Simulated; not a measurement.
The numbers below are computed, except where a source is named.
Isoelectronic series with 10 electrons, all held in the configuration [Ne], which need not be the ground one along the series. Level of theory: Dirac Kohn-Sham, BLYP, spin-unpolarised, spherical densities, finite nucleus; Fermi nuclear charge, rms radius of each element as measured or else 0.836 A^(1/3) + 0.57 fm (a radial shooting solver on a logarithmic mesh with Libxc functionals). Total energies (hartree) and orbital eigenvalues (hartree) (* marks an orbital that is empty in some or all of the ions):

| ion | E (hartree) | 3p3/2* | 3p1/2* | 3s1/2* | 2p3/2 | 2p1/2 | 2s1/2 | 1s1/2 |
|---|---|---|---|---|---|---|---|---|
| Ir67+ | -12101.9851 | -269.5432 | -286.3573 | -292.3420 | -621.3036 | -683.3556 | -700.2690 | -3018.711 |
| Au69+ | -12818.3056 | -285.7952 | -304.8052 | -311.0305 | -657.8845 | -727.8339 | -745.4391 | -3200.421 |
| Tl71+ | -13561.4594 | -302.5551 | -323.9976 | -330.4687 | -695.5619 | -774.2406 | -792.5556 | -3389.207 |
| Bi73+ | -14332.3531 | -319.8266 | -343.9609 | -350.6826 | -734.3417 | -822.6592 | -841.7014 | -3585.324 |
| At75+ | -15132.0449 | -337.6139 | -364.7238 | -371.7018 | -774.2300 | -873.1816 | -892.9716 | -3789.081 |
| Fr77+ | -15961.2120 | -355.9210 | -386.3172 | -393.5495 | -815.2337 | -925.9069 | -946.4379 | -4000.615 |
| Ac79+ | -16821.8336 | -374.7521 | -408.7765 | -416.2745 | -857.3581 | -980.9490 | -1002.263 | -4220.588 |
| Pa81+ | -17714.6015 | -394.1116 | -432.1385 | -439.9023 | -900.6107 | -1038.428 | -1060.526 | -4449.117 |
| Np83+ | -18641.0069 | -414.0042 | -456.4448 | -464.4743 | -944.9983 | -1098.480 | -1121.361 | -4686.629 |
| Am85+ | -19601.9728 | -434.4346 | -481.7399 | -490.0217 | -990.5288 | -1161.250 | -1184.867 | -4933.303 |

Time and hardware: 10 timed runs behind this took 0.03 s of wall time each, on one thread (processor not recorded).
